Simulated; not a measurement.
# Four-centre ligand exchange

Start structure (CH5BF2S, closed shell), relaxed at PBE0-D4/def2-TZVP:

B1  (-0.478, 0.690, -0.378)
C2  (0.585, 0.180, -1.391)
F3  (-1.724, 0.231, -0.371)
F4  (-0.240, 1.704, 0.445)
H5  (0.190, -0.211, 2.709)
S6  (0.234, -1.323, 1.959)
H7  (1.600, 0.307, -1.013)
H8  (0.425, -0.866, -1.656)
H9  (0.505, 0.766, -2.314)
H10  (-1.098, -1.477, 2.009)
(Å)

The step: CH₃BF₂ ([CH3][B]([F])[F]) + H₂S → BHSF₂ ([F][B]([F])[SH]) + CH₄; bonds formed: B1–S6, C2–H5; bonds broken: B1–C2, H5–S6. Computed with an electronic-structure code (basis: def2-TZVPP and def2-QZVPP); correlated methods freeze the cores. Extrapolation: Hartree–Fock as exp(−7.88 √X), correlation as X^−2.97. Energies below are by CCSD(T) at an estimated basis limit (MP2 extrapolated from triple and quadruple zeta, plus CCSD(T) − MP2 in triple zeta).

Task: What are the electronic barrier and the energy of the step, from the start structure to the end structure? (An estimate is asked for; the value comes from the calculation.)

Result: By the calculation: Barrier 1.808 eV; step energy -0.448 eV (downhill); reverse barrier, their difference, 2.256 eV. Barrier and step energy count from the start structure, the reverse barrier from the end structure.

The saddle point: One imaginary mode of 1128i cm⁻¹.
| pair | start (Å) | saddle (Å) | end (Å) |
| --- | --- | --- | --- |
| B1–S6 | 3.17 | 2.08 | 1.80 |
| C2–H5 | 4.14 | 1.42 | 1.09 |
| B1–C2 | 1.55 | 1.76 | 3.44 |
| H5–S6 | 1.34 | 1.65 | 3.48 |

Zero-point energy (harmonic, PBE0-D4): ZPE is 1.709 eV at the start and 1.693 eV at the saddle, so the barrier goes from 1.808 to 1.792 eV.

T1 diagnostic: at most 0.012.

Labels in which every atom is bracketed show which atoms are joined, not bond orders.

For scale, one of the runs: CCSD(T)/def2-TZVPP, 236 basis functions, launched by `dft run in.yaml --threads 4 --pin off --events-out ev --progress --plain --max-ram 9574MiB`. The run took 3.5 min on 4 CPU threads of an Arm Neoverse N1 (shared host), with 4.6 GiB of host memory at its peak.
